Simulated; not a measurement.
The numbers below are computed, except where a source is named.
Species: Al3+. Configuration: [Ne] (the NIST ground configuration). Level of theory: Dirac Kohn-Sham, LDA (Slater exchange, Perdew-Wang correlation), spin-unpolarised, spherical densities, point nucleus (a radial shooting solver on a logarithmic mesh with Libxc functionals).

Radial electron density D(r) = 4 pi r^2 rho(r):

| r (bohr) | D(r) (e/bohr) |
|---|---|
| 0.004897 | 0.3784 |
| 0.005521 | 0.4728 |
| 0.006225 | 0.5896 |
| 0.007019 | 0.7334 |
| 0.007914 | 0.9099 |
| 0.008923 | 1.126 |
| 0.01006 | 1.388 |
| 0.01134 | 1.705 |
| 0.01279 | 2.085 |
| 0.01454 | 2.571 |
| 0.01639 | 3.112 |
| 0.01848 | 3.744 |
| 0.02083 | 4.473 |
| 0.02349 | 5.304 |
| 0.02649 | 6.234 |
| 0.02986 | 7.257 |
| 0.03367 | 8.356 |
| 0.03796 | 9.503 |
| 0.0428 | 10.66 |
| 0.04826 | 11.78 |
| 0.05441 | 12.79 |
| 0.06135 | 13.63 |
| 0.06917 | 14.22 |
| 0.07799 | 14.50 |
| 0.08794 | 14.43 |
| 0.09915 | 13.99 |
| 0.1118 | 13.21 |
| 0.126 | 12.19 |
| 0.1421 | 11.05 |
| 0.1602 | 9.969 |
| 0.1821 | 9.073 |
| 0.2053 | 8.636 |
| 0.2315 | 8.675 |
| 0.261 | 9.180 |
| 0.2943 | 10.04 |
| 0.3318 | 11.04 |
| 0.3741 | 11.94 |
| 0.4218 | 12.48 |
| 0.4756 | 12.47 |
| 0.5363 | 11.84 |
| 0.6046 | 10.63 |
| 0.6817 | 8.970 |
| 0.7686 | 7.090 |
| 0.8667 | 5.221 |
| 0.9771 | 3.559 |
| 1.102 | 2.230 |
| 1.242 | 1.272 |
| 1.401 | 0.6550 |
| 1.579 | 0.3006 |
| 1.78 | 0.1214 |
| 2.007 | 0.04251 |
| 2.282 | 0.01164 |
| 2.572 | 0.002872 |
| 2.9 | 0.0005792 |

D(r) has 2 maxima, at r = 0.0805, 0.450 bohr, and minima at 0.215 bohr, inside which lie 2.20 electrons.

Time and hardware: the calculation behind this took 0.07 s (wall time) on one thread (processor not recorded).
